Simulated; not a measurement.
Numerical settings for the thorium ion Th52+, [Kr] 4d2. Calculated with a radial shooting solver on a logarithmic mesh with Libxc functionals: Dirac Kohn-Sham, BLYP, spin-unpolarised, spherical densities, finite nucleus; open shells fill j = l - 1/2 first; Fermi nuclear charge, rms radius 5.7848 fm. The defaults (mesh step 0.008 in ln r, mesh end at 40 bohr or more with all orbitals vanishing there, Anderson mixing 0.5 over 9 steps, residual threshold near 1e-9 with the energy settled to 1e-9 hartree or 1e-11 of itself, here a cap of 55 iterations) give E = -24521.753 hartree and 4d3/2 at -2978.5 eV in 14 iterations. Run on one thread of a shared host, so times are rough (Arm Neoverse N1): 0.13 s of CPU time, 0.13 s wall, 14 iterations on 2189 mesh points. Changes against that run (0 stands for a change within the tolerance of the run):

setting                    iterations  converged  E (mhartree)  e(4d3/2) (meV)  CPU (s)
mesh step in ln r 0.05             13        yes        +0.431          +0.573     0.04
mesh step in ln r 0.005            15        yes             0               0      0.2
mesh step in ln r 0.2              12         no      diverged               -     0.05
mesh end (bohr) 20                 14        yes             0               0     0.13
mesh end (bohr) 12                 14        yes             0               0     0.13
residual threshold 0.1              7        yes             0           -10.1     0.09
residual threshold 1e-16           55         no             0               0     0.27
mixing 2.5                         15        yes             0               0     0.14
linear mixing, mixing 0.5          32        yes             0               0     0.24
linear mixing, mixing 1            55         no             0               0     0.25
mixing history 2                   21        yes             0               0     0.17
iteration cap 2                     2         no     +7.24e+04       -8.51e+05     0.02

No run marked as converged misses the energy by more than 1 mhartree. A mesh that ends early acts as a hard wall.
